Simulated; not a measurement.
Rg, configuration [Rn] 5f14 6d10 7s1 (a chosen configuration; the ground configuration is not known). Method: Dirac Kohn-Sham, XLYP, spin-unpolarised, spherical densities, point nucleus; computed with a radial shooting solver on a logarithmic mesh with Libxc functionals.

Normalised radial functions P(r) = r R(r) (large component), r in bohr:

```
   r/bohr * 6p3/2, o 7s1/2, + 6d3/2 (the largest magnitude, 1.02, reaches the edge; | marks zero, & curves that meet)
 0.002685                             & o
 0.003727                             +*o
 0.005173                             +&
 0.007124                             +o*
  0.00989                             &  *
  0.01362                            o|+  *
  0.01891                           o |+    *
  0.02625                           o | +   *
  0.03614                           o |   &
  0.05018                             *o   +
   0.0691                       *     |  o +
  0.09592                     *       | o+
   0.1332                          +o*|
   0.1834                      + o    |        *
   0.2546                        +    o       *
   0.3506                     *       |    +o
   0.4866              *              | o        +
   0.6756                     o       | +*
   0.9303                +     o      |                       *
    1.291       +                     |     o                    *
    1.779         +                   |               *o
    2.469                +            |    *            o
    3.427                       +     |*          o
     4.72                           + *    o
    6.552                            +*o
    9.023                             &
    12.53                             &
```

6p3/2: eigenvalue -48.008 eV, 4 radial nodes at r = 0.0491, 0.136, 0.304, 0.653 bohr, <r> = 1.27 bohr, 90 % of the charge inside 1.82 bohr. 7s1/2: eigenvalue -8.506 eV, 6 radial nodes at r = 0.0102, 0.0452, 0.118, 0.255, 0.519, 1.13 bohr, <r> = 2.57 bohr, 90 % of the charge inside 3.82 bohr. 6d3/2: eigenvalue -8.043 eV, 3 radial nodes at r = 0.117, 0.299, 0.706 bohr, <r> = 1.77 bohr, 90 % of the charge inside 2.72 bohr.

Cost: the run behind this took 0.3 s of wall time on one thread (processor not recorded).
